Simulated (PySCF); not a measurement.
# The 9-electron isoelectronic series, spin-free X2C

Calculated with PySCF 2.14 from differences of total energies of unrestricted determinants, without spin-orbit coupling. Each ion has its own even-tempered basis scaled to its charge (17s11p5d4f for the first); frozen: nothing. Ionisation energies in eV.

```csv
ion,configuration,UHF,MP2 (all electrons),"NIST (with spin-orbit, Breit and QED)"
I⁴⁴⁺,[He] 2s2 2p5 (2P),7663.5,7665.1,7563 ± 4 (t)
La⁴⁸⁺,[He] 2s2 2p5 (2P),9053.7,9055.3,8914 ± 4 (t)
Ce⁴⁹⁺,[He] 2s2 2p5 (2P),9420.4,9422.1,9269 ± 4 (t)
Hg⁷¹⁺,[He] 2s2 2p5 (2P),19537.3,19539.1,18910 ± 60 (t)
Es⁹⁰⁺,[He] 2s2 2p5 (2P),31761.5,31763.5,30100 ± 300 (t)
```

(1) Interpolate the row of Eu⁵⁴⁺.

Each ion has its own basis, which adds noise of up to about 0.1 % along the series.

NIST values marked (s) are semi-empirical, (t) theoretical. Open shells are high-spin determinants of the terms that Hund's rules give.

Spin-orbit coupling of the open shells is absent from the calculated values and included in NIST's; it grows fast with Z.

Answers

(1) configuration [He] 2s2 2p5 (2P); UHF 11371.6; MP2 (all electrons) 11373.2; NIST (with spin-orbit, Breit and QED) 11153 ± 5 (t).
